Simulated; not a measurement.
Reaction (ligand exchange at a B–N bond): `B[NH][AlH][O]C` + `C=CCN[SiH3]` → `BN([SiH3])CC=C` + `C[O][AlH][NH2]`

Calculated with an electronic-structure code (gas phase, PBE0-D4/def2-TZVP geometries, no zero-point term in ΔE). CBS: MP2 limit from def2 TZ/QZ plus the TZ coupled-cluster correction, frozen cores. This one scheme is used for every species. Functionals use def2-TZVPP. One conformer a species, not always the lowest.

Question: Is it downhill or uphill in electronic energy at CCSD(T)/CBS, and by how much? (Best estimate.)

Answer: the program gave: Downhill: ΔE = -22.8 kJ/mol.

Question: What do these levels give: PBE0-D4, B2PLYP, PBE, CCSD/def2-TZVPP, SCS-MP2/def2-QZVPP, CCSD/CBS(def2)? (Estimate.)

Answer: the program gave: PBE0-D4 -15.5, B2PLYP -22.5, PBE -12.4, CCSD/def2-TZVPP -23.6, SCS-MP2/def2-QZVPP -26.1, CCSD/CBS(def2) -23.3 kJ/mol.

Largest T1 diagnostic among the species: 0.013.

The D4 term adds −4.4 kJ/mol with B3LYP and −2.4 kJ/mol with PBE0; it sums over pairs of atoms, weighted by their polarisabilities, and B3LYP, whose exchange is more repulsive, gets the larger term.

B3LYP here is the variant with VWN-RPA as its local correlation; programs differ in this.

Wall times of runs on species here: CCSD(T)/def2-TZVPP single point (4 runs), 11 s to 6.2 min each. They ran on 2 to 4 threads of AMD EPYC 9R45 or Arm Neoverse V1 (where recorded), plus one NVIDIA H100 GPU for one of the runs. Some shared hosts and GPUs; development build.
